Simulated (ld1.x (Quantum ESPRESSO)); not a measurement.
LDA (PZ) TM dataset for Ag, scalar-relativistic all-electron reference.

The input file (ld1.x (Quantum ESPRESSO) 7.5):

```
&input
   title='Ag', zed=47., rel=1, dft='PZ', iswitch=3,
   config='[Kr] 4d10 5s0.75 5p0.25',
   nld=3, rlderiv=1.25, eminld=-9.0, emaxld=5.0, deld=0.04
 /
 &inputp
   pseudotype=2, tm=.true., lloc=0,
   nlcc=.true., new_core_ps=.true., rcore=0.50,
   file_pseudopw='Ag.UPF', file_wfcaegen='ae.wfc', file_wfcncgen='nc.wfc', file_beta='beta', file_chi='chi'
 /
3
4P  2  1   6.00   0.00  0.90  0.90  0.0
4D  3  2  10.00   0.00  1.15  1.15  0.0
4S  1  0   2.00   0.00  0.85  0.85  0.0
 &test
   configts(1)='4s2 4p6 4d10 5s0.75 5p0.25'
 /
```

Command:

```bash
ld1.x < Ag.in > Ag.out
```

Output (shortened: banner, matrices, multipoles, cross overlaps and the repeated all-electron block are left out):

```
Program LD1 v.7.5
     --------------------------- All-electron run ----------------------------

     Ag
     scalar relativistic calculation

     atomic number is 47.00
     dft =PZ   lsd =0 sic =0 latt =0  beta=0.20 tr2=1.0E-14
     Exchange-correlation= PZ
                           (   1   1   0   0   0   0   0)
     mesh =1237 r(mesh) =  99.46963 a.u. xmin = -7.00 dx = 0.01250
     1 Ry =  13.60569312 eV, c = 137.03599908

     n l     nl                  e(Ry)          e(Ha)          e(eV)
     1 0     1S 1( 2.00)     -1859.4822      -929.7411    -25299.5445
     2 0     2S 1( 2.00)      -273.8834      -136.9417     -3726.3734
     2 1     2P 1( 6.00)      -245.8324      -122.9162     -3344.7200
     3 0     3S 1( 2.00)       -50.2074       -25.1037      -683.1069
     3 1     3P 1( 6.00)       -40.9938       -20.4969      -557.7490
     4 0     4S 1( 2.00)        -7.0279        -3.5139       -95.6191
     4 1     4P 1( 6.00)        -4.3520        -2.1760       -59.2123
     3 2     3D 1(10.00)       -26.4176       -13.2088      -359.4298
     4 2     4D 1(10.00)        -0.6024        -0.3012        -8.1958
     5 0     5S 1( 0.75)        -0.3750        -0.1875        -5.1021
     5 1     5P 1( 0.25)        -0.0863        -0.0431        -1.1740

     final scf error:  2.6E-15 reached in  28 iterations

     Etot =  -10622.193263 Ry,   -5311.096631 Ha, -144522.301829 eV

     Ekin =   11032.424563 Ry,    5516.212282 Ha,  150103.783008 eV
     Encl =  -25683.769705 Ry,  -12841.884853 Ha, -349445.488854 eV
     Eh   =    4317.361630 Ry,    2158.680815 Ha,   58740.697434 eV
     Exc  =    -288.209750 Ry,    -144.104875 Ha,   -3921.293417 eV

     normalization and overlap integrals

     s(1S/1S) =  1.000000  <r> =   0.0311  <r2> =    0.0013  r(max) =   0.0202
     s(2S/2S) =  1.000000  <r> =   0.1351  <r2> =    0.0215  r(max) =   0.1136
     s(2P/2P) =  1.000000  <r> =   0.1177  <r2> =    0.0169  r(max) =   0.0907
     s(3S/3S) =  1.000000  <r> =   0.3692  <r2> =    0.1559  r(max) =   0.3328
     s(3P/3P) =  1.000000  <r> =   0.3681  <r2> =    0.1574  r(max) =   0.3246
     s(4S/4S) =  1.000000  <r> =   0.9112  <r2> =    0.9422  r(max) =   0.8186
     s(4P/4P) =  1.000000  <r> =   1.0004  <r2> =    1.1496  r(max) =   0.8714
     s(3D/3D) =  1.000000  <r> =   0.3460  <r2> =    0.1427  r(max) =   0.2725
     s(4D/4D) =  1.000000  <r> =   1.4171  <r2> =    2.5006  r(max) =   1.0381
     s(5S/5S) =  1.000000  <r> =   3.0855  <r2> =   11.0753  r(max) =   2.4592
     s(5P/5P) =  1.000000  <r> =   4.9932  <r2> =   30.3238  r(max) =   3.6232

     ------------------------ End of All-electron run ------------------------

     --------------------- Generating NC pseudopotential ---------------------

      Generating local pot.: lloc=0, matching radius rcloc =   0.8500

      Computing core charge for nlcc:

       r > 0.50 : true rho core
      Core charge pseudized with two Bessel functions
      Integrated core pseudo-charge :  22.15

      Wfc   4P  rcut= 0.905  Using Troullier-Martins method

      Wfc   4D  rcut= 1.162  Using Troullier-Martins method

     ------------------- End of pseudopotential generation -------------------

     Computing logarithmic derivative in   1.24436
     Computing logarithmic derivative in   1.24436
     Computing the partial wave expansion
       no projector for channel:   0
     R is outside the sphere for l=    1 j= 0.00
     R is outside the sphere for l=    2 j= 0.00

     ---------------------- Testing the pseudopotential ----------------------

     Ag
     scalar relativistic calculation

     atomic number is 47.00   valence charge is 19.00
     dft =PZ   lsd =0 sic =0 latt =0  beta=0.20 tr2=1.0E-14
     mesh =1237 r(mesh) =  99.46963 xmin = -7.00 dx = 0.01250

     n l     nl             e AE (Ry)        e PS (Ry)    De AE-PS (Ry)
     1 0     4S   1( 2.00)       -7.02788       -7.02809        0.00021
     2 1     4P   1( 6.00)       -4.35202       -4.35212        0.00010
     3 2     4D   1(10.00)       -0.60238       -0.60237       -0.00002
     2 0     5S   1( 0.75)       -0.37500       -0.38103        0.00603  !
     3 1     5P   1( 0.25)       -0.08629       -0.08754        0.00125

     eps = 6.3E-15  iter = 12

     Etot =  -10622.193263 Ry,   -5311.096631 Ha, -144522.301829 eV
     Etotps =  -406.798501 Ry,    -203.399251 Ha,   -5534.775569 eV

     Ekin =     108.302562 Ry,      54.151281 Ha,    1473.531427 eV
     Encl =    -615.784593 Ry,    -307.892296 Ha,   -8378.176197 eV
     Ehrt =     255.066998 Ry,     127.533499 Ha,    3470.363299 eV
     Ecxc =    -144.698642 Ry,     -72.349321 Ha,   -1968.725316 eV
     (Ecc =    -112.505359 Ry,     -56.252679 Ha,   -1530.713385 eV)
     Epseu=      -9.684827 Ry,      -4.842413 Ha,    -131.768783 eV

     ---------------------- End of pseudopotential test ----------------------
```

ld1.x takes every shell without a wave as core, so the model core holds the 5p, 5s electrons as well and exchange and correlation see them twice. This cancels in the reference configuration, but the file is broken for other ones, and its errors say nothing about a proper core correction.

Generation and configuration tests took about 4.6 s on one core of a shared server CPU.
